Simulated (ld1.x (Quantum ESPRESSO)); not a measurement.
# Logarithmic derivatives: titanium, ultrasoft

ld1.x (Quantum ESPRESSO) 7.5 input, shortened:

```
&input
   title='Ti', zed=22., rel=1, dft='REVPBE', iswitch=3,
   config='[Ar] 3d2 4s0 4p0'
 /
 &inputp
   pseudotype=3, tm=.true., lloc=-1, rcloc=1.65,
   nlcc=.false.
 /
6
4S  1  0   0.00   0.00  1.55  2.15  0.0
4S  1  0   0.00   0.40  1.55  2.15  0.0
3P  2  1   6.00   0.00  1.45  1.50  0.0
4P  3  1   0.00   0.00  1.45  1.50  0.0
3D  3  2   2.00   0.00  1.05  1.25  0.0
3D  3  2   0.00   3.60  1.05  1.25  0.0
 &test
   configts(1)='3p6 3d2 4s0 4p0'
 /
```

The phase is arctan(r·u′/u) with u = r·R(r), unwrapped; energies in Ry, scanned from -6 to 5 Ry. A pole is an energy at which the radial function vanishes at the test radius. The pseudo phase is shifted by a multiple of π to meet the all-electron one at the reference energy, and phase errors are pseudo minus all-electron; the curves can meet again beyond the range given. Levels narrower than the energy grid can be missing from the lists of poles.

**Question.** For each channel, where are the poles, and over which energies does the pseudopotential scatter like the atom?

**Answer.**

```
channel  radius (bohr)  reference energy (Ry)  poles, all-electron  poles, pseudo  unbroken range about the reference energy with phases within 0.05 rad  phase error 1 Ry above the reference energy (rad)
      s           2.35                  -1.24          -5.71, 2.58           2.39                                                             above -5.2                                             -0.003
      p           2.35                  -0.91          -3.89, 3.59   -3.89, -2.87                                       not even at the reference energy                                             +1.074
      d           2.35                  -1.44          -1.04, 4.93    -1.04, 4.04                                                              below 0.7                                             +0.008
```

A Bessel basis up to 400 Ry misses an occupied level by 0.74 Ry, so cutoffs and ghosts were not judged. Its overlap operator is not positive definite in a basis up to 400 Ry (lowest eigenvalue s -0.13), so the file is unfit for use: the generalised eigenproblem breaks down once the basis is large enough, and its test numbers describe a broken file.

Phases in the s channel:

| E (Ry) | all-electron | pseudo |
| --- | --- | --- |
| -6.00 | 1.188 | -1.782 |
| -5.48 | -1.712 | -1.796 |
| -4.96 | -1.776 | -1.813 |
| -4.44 | -1.810 | -1.835 |
| -3.92 | -1.844 | -1.862 |
| -3.40 | -1.885 | -1.900 |
| -2.88 | -1.943 | -1.954 |
| -2.36 | -2.032 | -2.040 |
| -1.84 | -2.192 | -2.196 |
| -1.32 | -2.541 | -2.541 |
| -0.80 | -3.308 | -3.313 |
| -0.28 | -4.033 | -4.037 |
| 0.24 | -4.354 | -4.354 |
| 0.76 | -4.506 | -4.507 |
| 1.28 | -4.593 | -4.598 |
| 1.80 | -4.651 | -4.660 |
| 2.32 | -4.694 | -4.707 |
| 2.84 | -4.730 | -4.746 |
| 3.36 | -4.761 | -4.782 |
| 3.88 | -4.792 | -4.817 |
| 4.40 | -4.824 | -4.855 |
| 4.92 | -4.862 | -4.899 |

Time and hardware: the run behind this took 0.75 s (wall time) on one thread (processor not recorded).
